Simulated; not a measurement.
Potential energy surface of H₂N (cation, charge +1), singlet (an excited state: the ground state is a triplet): symmetric bend, bond length relaxed. Scanned: H-N-H angle. Other coordinates (N-H bond length) were minimised at B3LYP/def2-TZVP.

Methods: RKS-PBE/aug-cc-pVDZ = unnamed code with restricted PBE/aug-cc-pVDZ; RKS-PBE0/aug-cc-pVDZ = unnamed code with restricted PBE0/aug-cc-pVDZ; FCI/aug-cc-pVDZ = full CI/aug-cc-pVDZ, frozen core.

Energies relative to the lowest point of each profile, in kJ/mol; the last columns give the error against full CI:

```
a / °   RKS-PBE/aug-cc-pVDZ  RKS-PBE0/aug-cc-pVDZ  FCI/aug-cc-pVDZ  RKS-PBE/aug-cc-pVDZ − FCI/aug-cc-pVDZ  RKS-PBE0/aug-cc-pVDZ − FCI/aug-cc-pVDZ
------  -------------------  --------------------  ---------------  -------------------------------------  --------------------------------------
173.20                104.7                 103.4             69.6                                   35.1                                    33.8
162.24                 92.6                  91.1             66.4                                   26.1                                    24.7
154.17                 78.2                  76.6             60.0                                   18.2                                    16.5
149.89                 69.4                  67.7             54.9                                   14.4                                    12.7
140.29                 48.1                  46.4             39.9                                    8.2                                     6.5
131.04                 28.4                  26.9             23.7                                    4.7                                     3.2
123.26                 14.5                  13.3             11.7                                    2.8                                     1.6
117.62                  6.8                   5.9              5.1                                    1.7                                     0.8
108.60                  0.0                   0.0              0.0                                    0.0                                     0.0
99.30                   1.7                   2.9              3.5                                   -1.8                                    -0.6
90.18                  13.5                  16.3             17.2                                   -3.7                                    -1.0
83.13                  30.3                  34.5             35.5                                   -5.3                                    -1.1
75.89                  54.9                  60.8             61.8                                   -6.9                                    -1.0
66.86                  96.6                 104.8            105.6                                   -9.0                                    -0.8
60                    136.6                 146.8            147.3                                  -10.6                                    -0.5
```

RKS-PBE/aug-cc-pVDZ is furthest from FCI/aug-cc-pVDZ at 173.20 (35.1 kJ/mol, above); its mean absolute error over the points is 9.9 kJ/mol.

RKS-PBE0/aug-cc-pVDZ is furthest from FCI/aug-cc-pVDZ at 173.20 (33.8 kJ/mol, above); its mean absolute error over the points is 7.0 kJ/mol.

The scan ran from 180.0 to 60.0; beyond the range shown the relaxed coordinates jump or full CI changes its symmetry label.
